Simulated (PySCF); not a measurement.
**A parent and its derivatives**

Computed, not measured: TDDFT PBE0/def2-SVPD, vertical, gas phase, core orbitals frozen in the response, def2 core potentials past Kr in PySCF. Geometries: PBE0-D3(BJ)/def2-SVP; one conformer of each isolated species. Triplets are in the Tamm–Dancoff approximation. Atoms past krypton carry core potentials; spin–orbit coupling is left out.

Parent: `CC1=CC(C)=[O]->[In]([CH3])([CH3])[O]1` (InMe2(acac)), with lowest singlet excitation energy 4.48 eV, HOMO energy -6.59 eV, S1–T1 gap 1.37 eV, lowest triplet energy 3.12 eV, LUMO energy -1.31 eV, HOMO–LUMO gap 5.28 eV. Its spectrum: 277 nm (f 0.002); 274 nm (f 0.130); 233 nm (f 0.130 summed over 2 states); 221 nm (f 0.025); 202 nm (f 0.000).

(1) How do these changes move the values? chelate: acac to guanMe (`CN(C)C1[N](C)[In]([CH3])([CH3])<-[N]=1C`); chelate: acac to mmp (`C[O]1CC(C)(C)[O][In]<-1([CH3])[CH3]`); chelate: acac to dmp (`C[N]1(C)CC[CH2][In]<-1([CH3])[CH3]`); chelate: acac to hfac (`[CH3][In]1([CH3])[O]C(=CC(=[O]->1)C(F)(F)F)C(F)(F)F`).

Answers

(1) 

```json
{"change": "chelate: acac to guanMe", "SMILES": "CN(C)C1[N](C)[In]([CH3])([CH3])<-[N]=1C", "Δ S1 (eV)": "+0.55", "Δ HOMO (eV)": "+0.63", "Δ S1−T1 (eV)": "-0.91", "Δ T1 (eV)": "+1.46", "Δ LUMO (eV)": "+1.32", "Δ gap (eV)": "+0.69"}
{"change": "chelate: acac to mmp", "SMILES": "C[O]1CC(C)(C)[O][In]<-1([CH3])[CH3]", "Δ S1 (eV)": "+0.79", "Δ HOMO (eV)": "+0.17", "Δ S1−T1 (eV)": "-1.04", "Δ T1 (eV)": "+1.83", "Δ LUMO (eV)": "+1.12", "Δ gap (eV)": "+0.96"}
{"change": "chelate: acac to dmp", "SMILES": "C[N]1(C)CC[CH2][In]<-1([CH3])[CH3]", "Δ S1 (eV)": "+0.87", "Δ HOMO (eV)": "+0.37", "Δ S1−T1 (eV)": "-1.03", "Δ T1 (eV)": "+1.91", "Δ LUMO (eV)": "+1.35", "Δ gap (eV)": "+0.98"}
{"change": "chelate: acac to hfac", "SMILES": "[CH3][In]1([CH3])[O]C(=CC(=[O]->1)C(F)(F)F)C(F)(F)F", "Δ S1 (eV)": "-0.40", "Δ HOMO (eV)": "-1.02", "Δ S1−T1 (eV)": "-0.01", "Δ T1 (eV)": "-0.39", "Δ LUMO (eV)": "-1.43", "Δ gap (eV)": "-0.41"}
```

S1 falls most with chelate: acac to hfac (-0.40 eV), and it rises most with chelate: acac to dmp (+0.87 eV). S1 is simply the lowest singlet of each species and needn't be the same kind of state throughout. Over these 4 changes the shifts of S1 and of the HOMO–LUMO gap correlate with r = 1.00.

Cost: 5 timed runs behind this (TDDFT PBE0/def2-SVPD; inputs of 23 to 29 atoms) needed 62 s to 2.8 min of wall time each (median 1.9 min), on 1 to 2 threads of various AMD EPYC, Arm Neoverse and Intel Xeon processors. The hosts were shared with other jobs.
